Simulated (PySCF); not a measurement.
(Me2In-mu-NCS)2, C6H12In2N2S2.
Cartesian coordinates in Å at the PBE0-D3(BJ)/def2-SVP level; atoms count from 1:
```
atom  x, y, z in Å
In1   -1.5223    0.8551    0.2884
C2    -1.8220    0.8349    2.4098
C3    -2.3360    1.4539   -1.6015
N4    -0.7514   -1.2700   -0.1327
C5    -1.3657   -2.2978   -0.2848
S6    -2.1724   -3.6413   -0.4835
In7    1.5043   -0.8602   -0.2452
C8     1.9466   -0.9097   -2.3404
C9     2.2001   -1.3970    1.7079
N10    0.7236    1.2803    0.0682
C11    1.3286    2.3240    0.0288
S12    2.1229    3.6884   -0.0244
H13   -2.4220   -0.0441    2.6862
H14   -0.8403    0.7678    2.8992
H15   -2.3372    1.7426    2.7535
H16   -3.0382    0.6864   -1.9587
H17   -2.8610    2.4162   -1.5286
H18   -1.5092    1.5454   -2.3196
H19    2.6405   -0.0936   -2.5889
H20    1.0107   -0.7671   -2.8983
H21    2.3995   -1.8676   -2.6315
H22    2.6751   -2.3877    1.7068
H23    2.9284   -0.6512    2.0574
H24    1.3400   -1.4081    2.3918
```

Computed with PBE0-D3(BJ)/def2-SVP geometry optimisation, gas phase, def2 core potentials past Kr (PySCF 2.14.0).

**Question.** Which atoms are bound to In1, and at what distances?

**Answer.** 4 atoms: C2 2.143 Å, C3 2.143 Å, N10 2.296 Å, N4 2.300 Å. The nearest atom not counted as bound is H18, at 2.70 Å (others tie with it).

**Question.** List the angles at In1.

**Answer.** 
```
     angle  degrees  distance of the outer atoms (Å)
 C2–In1–C3    145.4                             4.09
C3–In1–N10    103.6                             3.49
C2–In1–N10    103.5                             3.49
 C3–In1–N4    102.9                             3.48
 C2–In1–N4    102.7                             3.47
N4–In1–N10     80.0                             2.95
```

**Question.** Describe the arrangement about In1 in numbers.

**Answer.** Angles from 80.0° to 145.4°; τ4 = (360° − α − β)/141° = 0.79 with α and β the two widest (0 for a square, 1 for a tetrahedron).

**Question.** What are the other bond lengths?

**Answer.** N4–C5, N10–C11 1.207 Å; C5–S6, C11–S12 1.580 Å. (A selection.)

**Question.** Give some angles away from the centre.

**Answer.** In1–N4–C5 129.7°, In1–N4–In7 100.0°, N4–C5–S6 179.9°, In1–N10–C11 130.8°.

**Question.** What are the rotational constants (commonest isotopes, rigid rotor)?

**Answer.** A = 375.8, B = 302.2, C = 204.8 MHz: an asymmetric top.

Point group: near C2, missed by 0.10 Å at most; the miss may be what the optimiser left on a soft mode. Charge 0, singlet. Not checked by PBE0-D3(BJ)/def2-SVP frequencies.

One conformer stands for the species.

Run time: the PBE0-D3(BJ)/def2-SVP geometry optimisation behind this (24 atoms in its input) took 3.3 min (wall time) on 2 threads of AMD EPYC 9R45, with a peak memory of 2.1 GiB. The host was shared with other jobs.
